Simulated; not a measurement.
Polarisabilities and homonuclear dispersion coefficients (atomic units). Method: scalar-relativistic Kohn-Sham, LDA (Slater exchange, VWN5 correlation), spin-unpolarised, spherical densities, finite nucleus; Fermi nuclear charge, rms radius of each element as measured or else 0.836 A^(1/3) + 0.57 fm; computed with a radial shooting solver on a logarithmic mesh with Libxc functionals. Response by self-consistent Sternheimer equations with the Hartree and adiabatic LDA kernel, the relativistic mass of each level held fixed and spin-orbit coupling left out. For heavy and open-shell atoms this level of theory can miss by tens of per cent. "Uncoupled" leaves out the induced potential. Quadrupole and octupole values are given only where no p, d or f shell is open.

[
 {"species": "V", "configuration": "[Ar] 3d3 4s2", "alpha1 (bohr^3)": "79.31", "alpha1, uncoupled": "152.0", "alpha2 (bohr^5)": "-", "alpha3 (bohr^7)": "-", "C6": "829.7", "C8": "-", "recommended alpha1": "87 +/- 10"},
 {"species": "V+", "configuration": "[Ar] 3d4", "alpha1 (bohr^3)": "20.92", "alpha1, uncoupled": "26.66", "alpha2 (bohr^5)": "-", "alpha3 (bohr^7)": "-", "C6": "80.28", "C8": "-", "recommended alpha1": "-"},
 {"species": "V2+", "configuration": "[Ar] 3d3", "alpha1 (bohr^3)": "5.287", "alpha1, uncoupled": "6.591", "alpha2 (bohr^5)": "-", "alpha3 (bohr^7)": "-", "C6": "15.91", "C8": "-", "recommended alpha1": "-"},
 {"species": "V3+", "configuration": "[Ar] 3d2", "alpha1 (bohr^3)": "2.341", "alpha1, uncoupled": "3.153", "alpha2 (bohr^5)": "-", "alpha3 (bohr^7)": "-", "C6": "6.006", "C8": "-", "recommended alpha1": "-"},
 {"species": "V4+", "configuration": "[Ar] 3d1", "alpha1 (bohr^3)": "1.447", "alpha1, uncoupled": "2.135", "alpha2 (bohr^5)": "-", "alpha3 (bohr^7)": "-", "C6": "3.142", "C8": "-", "recommended alpha1": "-"},
 {"species": "V5+", "configuration": "[Ar]", "alpha1 (bohr^3)": "1.083", "alpha1, uncoupled": "1.731", "alpha2 (bohr^5)": "1.153", "alpha3 (bohr^7)": "2.629", "C6": "1.965", "C8": "12.76", "recommended alpha1": "-"},
 {"species": "V6+", "configuration": "[Ne] 3s2 3p5", "alpha1 (bohr^3)": "0.9226", "alpha1, uncoupled": "1.498", "alpha2 (bohr^5)": "-", "alpha3 (bohr^7)": "-", "C6": "1.403", "C8": "-", "recommended alpha1": "-"}
]

Recommended values: Schwerdtfeger and Nagle, table of static dipole polarisabilities (2023 update), measured or computed.

Beside tabulated values, note that spin-unpolarised runs miss the spin-polarisation part of the exchange energy of open shells.

Timing: 7 timed runs behind this took 0.47 to 5.8 s of wall time each (median 0.62 s), on one thread (processor not recorded).
